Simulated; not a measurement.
Input (PBE0/def2-TZVP):

Input:
```yaml
crystal:
  periodic: [false, false, false]
  atoms:
    - {symbol: Al, position_ang: [0.07951754, -0.50892024, -0.01259072]}
    - {symbol: O, position_ang: [1.09530182, 0.46530510, -0.97250662]}
    - {symbol: H, position_ang: [1.06115209, 1.42158845, -1.04595819]}
    - {symbol: O, position_ang: [-1.17764818, 0.06171992, 0.98554525]}
    - {symbol: H, position_ang: [-1.43610916, 0.97817455, 1.10532848]}
basis:
  gaussian:
    orbitals: def2-TZVP
hamiltonian:
  xc: {name: PBE0}
magnetization: {spin_polarized: true, initial_magnetization: 1}
relax: {f_tol: 0.003, max_steps: 100}
```

End of the output:

```
these checks for a lower state are left out or cut short: starts, cluster_reference, orbital_swaps, neighbouring_geometries, increment
integrals: 0.03 GiB planned
669 factors; their error is unknown
mean field: 0.38 GiB planned
mean field -10719.90830304 eV, -393.9493639221 hartree, gradient 6.6e-6 eV, S^2 0.751263; 0 other end points of the search recorded, 0 dependent functions left out
the calculation of the forces begins
reference -10719.90833039 eV, -393.9493649269 hartree; 16, 15 occupied and 95, 96 virtual orbitals, 669 factors
relax step   4: F+E_penalty+E_count = -10719.90830304 eV  Δ(F+E_penalty+E_count) = -4.502e-6 eV  max|allowed force component| = 4.073e-3 eV/Å  Δτ_max = 0.0009 Å  (23 SCF iters, accepted)
these checks for a lower state are left out or cut short: starts, cluster_reference, orbital_swaps, neighbouring_geometries, increment
integrals: 0.03 GiB planned
669 factors; their error is unknown
mean field: 0.38 GiB planned
mean field -10719.90831553 eV, -393.9493643809 hartree, gradient 1.6e-5 eV, S^2 0.751262; 0 other end points of the search recorded, 0 dependent functions left out
the calculation of the forces begins
reference -10719.90834285 eV, -393.9493653850 hartree; 16, 15 occupied and 95, 96 virtual orbitals, 669 factors
relax step   5: F+E_penalty+E_count = -10719.90831553 eV  Δ(F+E_penalty+E_count) = -1.249e-5 eV  max|allowed force component| = 2.103e-3 eV/Å  Δτ_max = 0.0040 Å  (25 SCF iters, accepted)
integrals: 0.03 GiB planned
669 factors; their error is unknown
mean field: 0.38 GiB planned
mean field evaluation 64: about -10719.9083 eV, gradient 2.7e-3 eV
mean field -10719.90831553 eV, -393.9493643809 hartree, gradient 2.0e-5 eV, S^2 0.751262; 1 other end points of the search recorded, 0 dependent functions left out
the calculation of the forces begins
reference -10719.90834285 eV, -393.9493653850 hartree; 16, 15 occupied and 95, 96 virtual orbitals, 669 factors
Total energy: -10719.90834285 eV, -393.9493653850 hartree
Atom 0 at     0.079540    -0.509066    -0.012594 Å, force    -0.000179     0.001143     0.000028 eV/Å
Atom 1 at     1.090602     0.465250    -0.968541 Å, force     0.002103    -0.000366    -0.001732 eV/Å
Atom 2 at     1.049441     1.418805    -1.035794 Å, force    -0.000617     0.000042     0.000515 eV/Å
Atom 3 at    -1.173186     0.063291     0.981618 Å, force    -0.001878    -0.001072     0.001697 eV/Å
Atom 4 at    -1.424184     0.979588     1.095131 Å, force     0.000571     0.000253    -0.000508 eV/Å
Dipole moment:    -0.062728     0.401466     0.009932 e Å
```
